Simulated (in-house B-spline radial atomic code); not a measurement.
# PBE0 excitations of Rn

Method: PBE0. Computed with a B-spline radial code for spherical atoms: linear response of the closed shell [Xe] 4f14 5d10 6s2 6p6 with the functional's adiabatic kernel; scalar-relativistic (spin-free one-electron X2C), finite nucleus, no spin-orbit coupling, no double excitations, S, P, D and F terms only; shells from n = 4 respond. Only terms of natural parity with L up to 3 were computed.

Spin-orbit coupling is strong here, so these LS terms don't match observed levels.

Command:
```bash
python run_td.py task.json out
```
Settings (radii: box in bohr, nucleus in fm):
```
Z                        86
electrons                86
configuration            [Xe] 4f14 5d10 6s2 6p6
hamiltonian              x2c
method                   pbe0
box_radius               6.5
wall_radius              6.5
rms_radius               5.6915
intervals                66
```

Cost of the run: 7.2 s on 1 thread of Arm Neoverse N1, on a shared host.

Confined states, up to the first strongly mixed one, which can leave gaps near the end. Labels give the largest channel, * marks a mixed state, and oscillator strengths are full-response dipole values. Semilocal kernels can invert the small singlet-triplet splittings of Rydberg terms. Energies in eV:

```
     state  full response  Tamm-Dancoff  oscillator strength
6p → 7s 3P          9.862         9.910                    -
6p → 7s 1P         10.550        10.566                0.598
6p → 6d 3P         11.065        11.096                    -
6p → 6d 3F              ?             ?                    -
6p → 6d 1F         11.858        11.870                    -
6p → 7p 3S         14.386        14.423                    -
6p → 6d 1P         14.140        14.605                 5.75
6p → 7p 3D         14.909        14.929                    -
6p → 7p 1D              ?             ?                    -
6p → 5f 3D         16.565        16.595                    -
6p → 7p 1S         17.307        17.600                    -
6p → 5f 1D         18.275        18.364                    -
6p → 7d 3P         24.455        24.479                    -
6p → 7d 3F         24.570        24.615                    -
6s → 7s 3S         24.943        24.950                    -
```

Where does 6p → 7p 1D lie?

At 15.197 eV in full response, 15.207 eV in Tamm-Dancoff.

Where does 6p → 6d 3F lie?

At 11.044 eV in full response, 11.120 eV in Tamm-Dancoff.

How large is the singlet-triplet splitting of 6p → 7s (P terms) in Tamm-Dancoff?

0.656 eV, from the unrounded values.

What polarisabilities and dispersion coefficient does the method give?

Dipole 28.5 bohr³, quadrupole 192 bohr⁵, C6 345.6 hartree·bohr⁶ for two such species.
